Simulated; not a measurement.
Spin states of germylsilane, started from a rough parent molecule geometry. Each multiplicity (1, 3) was relaxed separately from this start (or a copy with other small noise):

```xyz
8

Si    -1.2077     0.1085     0.0357
Ge     1.1079    -0.0775    -0.0468
H     -1.7906    -0.7360     1.0674
H     -1.5747     1.5238     0.2831
H     -1.7843    -0.2840    -1.2954
H      1.6107    -1.4409    -0.5393
H      1.8501     0.8868    -0.8625
H      1.7885     0.0191     1.3579
```

Charge 0. Energies are electronic, without zero-point terms. Runs at multiplicity 5 are not shown (unconverged, doubtful or too high), so this orders the listed states alone. The multiplicity alone is fixed; the spatial state is the one that the search reached.

Results with r2SCAN/def2-TZVP (unrestricted):

```json
[
 {"state": "singlet", "ΔE (kcal/mol)": "0.0", "<S²>": "0.00", "point group": "C3v", "bonding": "same bonds", "Hessian": "minimum"},
 {"state": "triplet", "ΔE (kcal/mol)": "70.7", "<S²>": "2.01", "point group": "Cs", "bonding": "separated H3Si + GeH3 (closest contact H···H 3.5 Å), [GeH3].[SiH3]", "Hessian": "minimum of the loosely bound pieces"}
]
```

- singlet: Bonds (Å): Si1–Ge2 2.373, Si1–H3 1.486, Si1–H4 1.486, Si1–H5 1.486, Ge2–H6 1.535, Ge2–H7 1.535, Ge2–H8 1.535; angles (°): Ge2–Si1–H3 110.1, Ge2–Si1–H4 110.1, Ge2–Si1–H5 110.2, H3–Si1–H4 108.8, H3–Si1–H5 108.8, H4–Si1–H5 108.8, Si1–Ge2–H6 110.8, Si1–Ge2–H7 110.8 (the first ones only).
- triplet: Distances (Å): Si1–H3 1.484, Si1–H4 1.485, Si1–H5 1.484, Ge2–H6 1.536, Ge2–H7 1.535, Ge2–H8 1.535; angles (°): H3–Si1–H4 111.5, H3–Si1–H5 111.6, H4–Si1–H5 111.5, H6–Ge2–H7 111.4, H6–Ge2–H8 111.4, H7–Ge2–H8 111.4; closest contact between the pieces: H5···H7 3.53.

triplet: Which piece holds the spin is not read from the run.
triplet: Distances between the pieces and their soft modes are only loosely converged.
